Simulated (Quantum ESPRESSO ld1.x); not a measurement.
Cf30+, configuration [Xe] 4f14 (the NIST ground configuration). Method: scalar-relativistic Kohn-Sham, revPBE, spin-unpolarised, spherical densities, point nucleus; computed with ld1.x of Quantum ESPRESSO 7.5.

Radial electron density D(r) = 4 pi r^2 rho(r):

```
   r/bohr * D(r) (the largest magnitude, 196, reaches the edge; | marks zero)
0.0005121 |   *
 0.000582 |    *
0.0006668 |    *
0.0007579 |     *
0.0008614 |      *
 0.000979 |        *
 0.001122 |         *
 0.001275 |           *
 0.001449 |             *
  0.00166 |               *
 0.001887 |                 *
 0.002144 |                   *
 0.002437 |                      *
 0.002792 |                         *
 0.003173 |                            *
 0.003607 |                              *
 0.004132 |                                 *
 0.004696 |                                   *
 0.005338 |                                     *
 0.006067 |                                       *
  0.00695 |                                        *
 0.007899 |                                        *
 0.008978 |                                       *
  0.01029 |                                      *
  0.01169 |                                    *
  0.01329 |                                   *
   0.0151 |                                  *
   0.0173 |                                   *
  0.01966 |                                     *
  0.02235 |                                        *
   0.0256 |                                            *
   0.0291 |                                                 *
  0.03308 |                                                    *
  0.03759 |                                                      *
  0.04307 |                                                     *
  0.04895 |                                                  *
  0.05563 |                                              *
  0.06374 |                                           *
  0.07244 |                                          *
  0.08233 |                                             *
  0.09358 |                                                  *
   0.1072 |                                                    *
   0.1218 |                                                   *
   0.1385 |                                             *
   0.1587 |                                     *
   0.1803 |                                 *
    0.205 |                                 *
   0.2329 |                                    *
   0.2669 |                                      *
   0.3033 |                                   *
   0.3447 |                            *
    0.395 |                    *
   0.4489 |              *
   0.5102 |          *
   0.5799 |       *
   0.6643 |     *
   0.7551 |   *
   0.8582 | *
   0.9832 |*
    1.117 *
     1.27 *
    1.443 *
    1.654 *
```

D(r) has 4 maxima, at r = 0.00747, 0.0385, 0.109, 0.265 bohr, and minima at 0.0156, 0.0680, 0.192 bohr, inside which lie 1.82, 10.69, 30.33 electrons.

Timing: the run behind this needed 0.7 s on one thread of Intel Xeon at 2.6 GHz. The host was shared, so the time is rough.
